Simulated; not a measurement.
One change: `CCC(C)F` becomes `CC(F)C=[Se]`.

PBE0-D4/def2-TZVP geometries, multiplicity 1. Each molecule was computed in one conformer, which needn't be the lowest.

Scalar relativity is left out up to krypton. Spin–orbit coupling is left out; it splits and shifts lone-pair levels of the heavy atoms by tenths of an eV.

```
                               property  `CCC(C)F`
    HOMO energy (B3LYP/def2-TZVPP) / eV      -8.79
    HOMO–LUMO gap (PBE/def2-TZVPP) / eV       7.87
     LUMO energy (PBE0/def2-TZVPP) / eV       1.28
HOMO–LUMO gap (ωB97M-V/def2-TZVPP) / eV      14.05
      HOMO energy (PBE/def2-TZVPP) / eV      -7.40
   HOMO–LUMO gap (PBE0/def2-TZVPP) / eV      10.26
```

**Question.** What does the change do to each property? (An estimate is asked.)

**Answer.** The program gave:
```json
{"property": "HOMO energy (B3LYP/def2-TZVPP) / eV", "`CC(F)C=[Se]`": "-6.08", "shift": "2.71"}
{"property": "HOMO–LUMO gap (PBE/def2-TZVPP) / eV", "`CC(F)C=[Se]`": "1.74", "shift": "-6.13"}
{"property": "LUMO energy (PBE0/def2-TZVPP) / eV", "`CC(F)C=[Se]`": "-2.56", "shift": "-3.84"}
{"property": "HOMO–LUMO gap (ωB97M-V/def2-TZVPP) / eV", "`CC(F)C=[Se]`": "8.04", "shift": "-6.01"}
{"property": "HOMO energy (PBE/def2-TZVPP) / eV", "`CC(F)C=[Se]`": "-5.14", "shift": "2.26"}
{"property": "HOMO–LUMO gap (PBE0/def2-TZVPP) / eV", "`CC(F)C=[Se]`": "3.76", "shift": "-6.50"}
```

With PBE0 the HOMO rises by 2.67 eV and the LUMO falls by 3.84 eV, so the gap narrows by about 6.51 eV. PBE moves the HOMO by 2.26 eV and ωB97M-V by 2.85 eV.

B3LYP here is the variant with VWN-RPA as its local correlation; programs differ in this.

Positive LUMOs are unbound, so they and the gaps depend on the basis.

Wall-clock times of runs on species here (10 to 14 atoms): PBE0-D4/def2-TZVPP single point (2 runs), 2.6 to 3.3 s each; B97M-V/def2-TZVPP single point, 11 s; wB97M-V/def2-TZVPP single point (2 runs), 11 to 14 s each; PBE0-D4/def2-TZVP relaxation (2 runs), 18 to 23 s each; PBE0-D4/def2-TZVP vibrational analysis, 3.2 min. They ran on 4 threads of Arm Neoverse V2 (where recorded). Some hosts were shared, and the program was a development build.
